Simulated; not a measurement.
Ideal-gas functions of `[Cl][Al]1[BH][NH]1` at 400 K and 1 bar, from a frequency run at PBE0-D4/def2-TZVP.

Molar mass 89.27 g/mol, point group Cs (symmetry number 1), electronic degeneracy 1, moments of inertia 18.177, 224.736, 242.913 u Å². Harmonic wavenumbers (cm⁻¹, unscaled): 147, 152, 417, 606, 618, 738, 854, 896, 1090, 1272, 2664, 3523.

Use S(trans) = R[1.5 ln M + 2.5 ln T − 1.1517]; rotational temperatures θ = 24.2544 K / I; S(rot) = R[ln(√π/σ · √(T³/θAθBθC)) + 1.5]; for each mode x = 1.438777 ν̃/T, S = R[x/(eˣ − 1) − ln(1 − e⁻ˣ)] and H = RT x/(eˣ − 1); 1 cm⁻¹ = 0.0119627 kJ/mol; R = 8.31446 J/(mol·K).

Task: By hand: the entropy, in J/(mol·K).

Result: Translation 171.0. Rotation: θ = 1.3343, 0.1079, 0.0998 K, giving 109.6. Vibration, mode by mode: 13.71, 13.44, 5.68, 3.31, 3.20, 2.28, 1.64, 1.45, 0.83, 0.48, 0.01, 0.00, in all 46.0. Electronic 0.0. Sum 326.6 J/(mol·K).

Task: By hand: H − E and G − E in kJ/mol, counted from the electronic energy.

Result: Zero-point energy ½ × 12977 × 0.0119627 = 77.6; thermal vibration 10.3; translation, rotation and pV give 4 RT = 13.3. H − E = 101.2 kJ/mol, and G − E = 101.2 − 400 × 326.6/1000 = -29.4 kJ/mol.

Vibration gives 14 % of the entropy, 13.7 J/(mol·K) of it from the mode under 150 cm⁻¹: soft modes count most, and the harmonic formula is weakest for them.

Wall times of runs on this molecule (6 atoms): PBE0-D4/def2-TZVP relaxation, 22 s; PBE0-D4/def2-TZVP vibrational analysis, 66 s. They ran on 2 threads of Arm Neoverse V1. The hosts were shared, and the program was a development build.
